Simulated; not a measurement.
Born–Oppenheimer molecular dynamics of AlBCl3H3O (9 atoms, charge 0, multiplicity 1). It starts at the highest image of a converged band, a first-order saddle point between two minima.

Theory: UKS B3LYP/6-31G.

| Item | Value |
| --- | --- |
| ensemble | NVE (velocity Verlet) |
| time step | 0.5 fs |
| steps asked | 200 |
| starting velocities drawn for | 300 K |
| seed | 9578 |

Frames 1 fs apart, positions in Å, forces in eV/Å.

Velocities at 60 fs (Å/ps):

```
Al 0.64 -2.64 0.90
Cl -0.18 0.39 -0.54
H -11.48 -19.43 -2.54
H -7.32 -3.50 21.86
B 1.59 0.76 -0.36
O -0.24 4.93 4.57
Cl 0.04 1.53 1.38
Cl -0.21 -1.89 -4.30
H 0.55 5.92 9.72
```

```xyz
9
Properties=species:S:1:pos:R:3:forces:R:3 time_fs=60 energy_less_start_eV=0.109 T=179
Al 0.036 -1.481 0.364 0.41 0.23 0.21
Cl 2.000 -0.115 0.429 -0.37 -0.29 0.07
H 0.007 -2.310 -0.978 -0.03 -0.35 -0.04
H -0.457 -1.715 1.864 -0.02 -0.08 -0.23
B -0.023 1.349 -0.025 0.12 -0.19 0.22
O -0.751 0.149 -0.420 0.29 0.31 0.40
Cl 0.654 2.415 -1.312 -0.34 0.07 0.10
Cl -0.454 1.893 1.639 0.13 0.29 -0.16
H -1.139 0.104 -1.300 -0.18 0.00 -0.58
9
Properties=species:S:1:pos:R:3:forces:R:3 time_fs=61 energy_less_start_eV=0.111 T=177
Al 0.037 -1.483 0.365 0.31 0.14 0.32
Cl 2.000 -0.115 0.428 -0.37 -0.31 0.07
H -0.005 -2.331 -0.980 -0.02 -0.23 0.10
H -0.464 -1.718 1.884 0.07 -0.04 -0.47
B -0.021 1.350 -0.026 0.14 -0.14 0.23
O -0.751 0.154 -0.415 0.31 0.18 0.40
Cl 0.654 2.417 -1.310 -0.32 0.08 0.08
Cl -0.454 1.891 1.635 0.13 0.34 -0.06
H -1.139 0.110 -1.294 -0.23 -0.02 -0.67
9
Properties=species:S:1:pos:R:3:forces:R:3 time_fs=62 energy_less_start_eV=0.115 T=173
Al 0.038 -1.486 0.366 0.22 0.05 0.37
Cl 2.000 -0.114 0.428 -0.37 -0.33 0.06
H -0.017 -2.354 -0.982 -0.01 -0.10 0.24
H -0.471 -1.723 1.900 0.13 -0.01 -0.65
B -0.019 1.351 -0.026 0.16 -0.09 0.23
O -0.751 0.159 -0.410 0.18 0.01 0.09
Cl 0.654 2.418 -1.309 -0.31 0.09 0.05
Cl -0.455 1.889 1.630 0.12 0.39 0.04
H -1.142 0.116 -1.293 -0.13 -0.01 -0.44
9
Properties=species:S:1:pos:R:3:forces:R:3 time_fs=63 energy_less_start_eV=0.121 T=166
Al 0.039 -1.488 0.367 0.16 -0.03 0.36
Cl 1.999 -0.114 0.427 -0.37 -0.35 0.05
H -0.029 -2.378 -0.981 0.00 0.02 0.35
H -0.476 -1.727 1.910 0.17 0.01 -0.75
B -0.018 1.351 -0.026 0.19 -0.03 0.22
O -0.751 0.164 -0.405 -0.04 -0.16 -0.40
Cl 0.654 2.420 -1.307 -0.29 0.10 0.03
Cl -0.455 1.887 1.626 0.12 0.44 0.15
H -1.146 0.121 -1.297 0.05 0.00 -0.03
9
Properties=species:S:1:pos:R:3:forces:R:3 time_fs=64 energy_less_start_eV=0.130 T=157
Al 0.040 -1.491 0.368 0.11 -0.08 0.31
Cl 1.999 -0.114 0.427 -0.36 -0.37 0.05
H -0.041 -2.402 -0.977 0.02 0.12 0.43
H -0.480 -1.731 1.913 0.19 0.03 -0.77
B -0.015 1.351 -0.025 0.21 0.02 0.21
O -0.751 0.169 -0.400 -0.24 -0.33 -0.85
Cl 0.654 2.421 -1.306 -0.27 0.11 0.00
Cl -0.455 1.886 1.622 0.11 0.49 0.26
H -1.149 0.127 -1.300 0.22 0.01 0.35
9
Properties=species:S:1:pos:R:3:forces:R:3 time_fs=65 energy_less_start_eV=0.134 T=152
Al 0.041 -1.494 0.370 0.08 -0.10 0.23
Cl 1.998 -0.114 0.426 -0.36 -0.39 0.04
H -0.052 -2.425 -0.969 0.04 0.20 0.47
H -0.482 -1.735 1.908 0.19 0.03 -0.72
B -0.013 1.352 -0.025 0.23 0.06 0.18
O -0.751 0.174 -0.396 -0.34 -0.48 -1.11
Cl 0.653 2.423 -1.304 -0.25 0.12 -0.02
Cl -0.455 1.884 1.617 0.11 0.54 0.38
H -1.150 0.133 -1.301 0.30 0.01 0.54
9
Properties=species:S:1:pos:R:3:forces:R:3 time_fs=66 energy_less_start_eV=0.130 T=157
Al 0.042 -1.496 0.371 0.08 -0.09 0.11
Cl 1.998 -0.114 0.426 -0.36 -0.40 0.04
H -0.064 -2.446 -0.956 0.06 0.25 0.47
H -0.482 -1.739 1.897 0.16 0.03 -0.59
B -0.011 1.353 -0.024 0.25 0.08 0.16
O -0.751 0.179 -0.393 -0.33 -0.59 -1.11
Cl 0.653 2.425 -1.303 -0.23 0.13 -0.04
Cl -0.455 1.883 1.613 0.10 0.59 0.49
H -1.149 0.139 -1.297 0.26 0.00 0.48
9
Properties=species:S:1:pos:R:3:forces:R:3 time_fs=67 energy_less_start_eV=0.122 T=165
Al 0.043 -1.499 0.373 0.11 -0.05 -0.04
Cl 1.997 -0.115 0.426 -0.35 -0.41 0.03
H -0.074 -2.465 -0.939 0.08 0.27 0.42
H -0.481 -1.743 1.880 0.10 0.02 -0.39
B -0.008 1.353 -0.023 0.26 0.09 0.13
O -0.752 0.183 -0.390 -0.19 -0.67 -0.87
Cl 0.653 2.426 -1.302 -0.22 0.14 -0.06
Cl -0.455 1.882 1.609 0.09 0.64 0.61
H -1.144 0.144 -1.288 0.12 -0.03 0.18
9
Properties=species:S:1:pos:R:3:forces:R:3 time_fs=68 energy_less_start_eV=0.120 T=167
Al 0.044 -1.501 0.374 0.15 0.04 -0.20
Cl 1.996 -0.115 0.425 -0.35 -0.41 0.02
H -0.084 -2.481 -0.918 0.09 0.26 0.33
H -0.478 -1.746 1.859 0.03 0.00 -0.13
B -0.005 1.354 -0.022 0.26 0.08 0.10
O -0.752 0.187 -0.387 0.01 -0.73 -0.51
Cl 0.652 2.428 -1.300 -0.20 0.15 -0.08
Cl -0.455 1.881 1.606 0.08 0.68 0.72
H -1.139 0.150 -1.277 -0.08 -0.06 -0.25
9
Properties=species:S:1:pos:R:3:forces:R:3 time_fs=69 energy_less_start_eV=0.128 T=158
Al 0.045 -1.504 0.376 0.21 0.15 -0.36
Cl 1.995 -0.115 0.425 -0.35 -0.41 0.02
H -0.094 -2.494 -0.894 0.10 0.21 0.20
H -0.476 -1.749 1.837 -0.06 -0.03 0.17
B -0.002 1.355 -0.021 0.26 0.06 0.07
O -0.753 0.190 -0.385 0.18 -0.78 -0.20
Cl 0.651 2.430 -1.299 -0.18 0.16 -0.11
Cl -0.455 1.881 1.602 0.07 0.73 0.82
H -1.135 0.155 -1.269 -0.24 -0.08 -0.60
9
Properties=species:S:1:pos:R:3:forces:R:3 time_fs=70 energy_less_start_eV=0.142 T=143
Al 0.046 -1.507 0.377 0.28 0.29 -0.50
Cl 1.994 -0.116 0.424 -0.34 -0.41 0.01
H -0.102 -2.506 -0.868 0.11 0.14 0.04
H -0.474 -1.753 1.817 -0.15 -0.05 0.46
B 0.002 1.355 -0.020 0.24 0.02 0.02
O -0.753 0.193 -0.383 0.23 -0.83 -0.15
Cl 0.651 2.432 -1.298 -0.16 0.17 -0.13
Cl -0.455 1.880 1.599 0.06 0.77 0.92
H -1.133 0.160 -1.267 -0.28 -0.09 -0.68
9
Properties=species:S:1:pos:R:3:forces:R:3 time_fs=71 energy_less_start_eV=0.158 T=126
Al 0.048 -1.509 0.378 0.33 0.43 -0.57
Cl 1.992 -0.117 0.424 -0.33 -0.41 0.01
H -0.109 -2.516 -0.841 0.11 0.05 -0.13
H -0.473 -1.757 1.801 -0.22 -0.07 0.70
B 0.005 1.356 -0.019 0.22 -0.02 -0.03
O -0.753 0.195 -0.381 0.15 -0.88 -0.40
Cl 0.650 2.434 -1.296 -0.13 0.18 -0.15
Cl -0.455 1.880 1.595 0.06 0.80 1.02
H -1.133 0.163 -1.270 -0.18 -0.08 -0.44
```

Of the whole run (100 fs, mean temperature of the second half 152 K): The conserved energy stayed within 0.055 meV per atom of its start (net change 0.039 meV per atom), so the integration is sound. A run of 0.1 ps of so small a system gives no equilibrium averages. The orbitals were unrestricted but ended closed-shell. Limits of this set-up: no polarisation functions.

Time of the run: 8.1 min on 2 threads of Intel(R) Xeon(R) 6975P-C (Granite Rapids), with other jobs on the host, peak memory 0.32 GiB.
